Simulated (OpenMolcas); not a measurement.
**At2+: effect of the active space**

| Item | Value |
| --- | --- |
| Program | OpenMolcas |
| Method | CASSCF or its RAS form |
| Basis | ANO-RCC-VTZP |
| Scalar Hamiltonian | DKH2, point nucleus |
| Spin-orbit coupling | RASSI with atomic mean-field integrals over the reference wave functions, term energies averaged over their components |

A. 3 electrons in 3 orbitals (6p); 2S+1 = 4 odd, 1 root; 2S+1 = 2 odd, 8 roots; cost about 5 core-seconds
B. 5 electrons in 4 orbitals (6s 6p); 2S+1 = 4 odd, 1 root; 2S+1 = 2 odd, 8 roots; 2S+1 = 4 even, 3 roots; 2S+1 = 2 even, 9 roots; cost of the order of 21 core-seconds
C. 5 electrons in 8 orbitals (6s 6p 7s 7p); 2S+1 = 4 odd, 1 root; 2S+1 = 2 odd, 8 roots; 2S+1 = 4 even, 3 roots; 2S+1 = 2 even, 8 roots; cost about 30 core-seconds
D. 5 electrons in 9 orbitals (RAS2 6s 6p; RAS3 6d, at most 2 electrons); 2S+1 = 4 odd, 1 root; 2S+1 = 2 odd, 8 roots; 2S+1 = 4 even, 3 roots; 2S+1 = 2 even, 8 roots; cost of the order of 50 core-seconds

Energies in cm⁻¹ above 6s² 6p³ ⁴S°_3/2.

```csv
Level,A,B,C,D
6s² 6p³ ⁴S°_3/2 [57 %],0.0,0.0,0.0,0.0
6s² 6p³ ²D°_3/2 [57 %],20644,21144,20856,20482
6s² 6p³ ²D°_5/2,27951,28718,28590,27678
6s² 6p³ ²P°_1/2,38851,36899,36471,37239
6s² 6p³ ²P°_3/2 [61 %],57636,56422,55891,56150
```

Among A to D the level of the table that moves most is 6s² 6p³ ²P°_1/2, by 2400 cm-1 (lowest in C, highest in A).

Spin-orbit splittings of 6p shells tend to come out small when the coupling is added on scalar orbitals. With the s shell closed, the reference lacks s² → p² mixing (holds for A). The run also gave levels led by 6s² 6p² 7s, which use shells meant for correlation; these and all levels above them are left out (holds for C). The run also gave levels led by 6s² 6p² 6d, which use shells meant for correlation; these and all levels above them are left out (holds for D). Only configurations of the active space appear. The table leaves out levels that lie high or whose names do not pair safely across all columns.

A share in square brackets marks a mixed level and gives the weight of the term that names it, the lowest over the columns. ° marks odd parity.
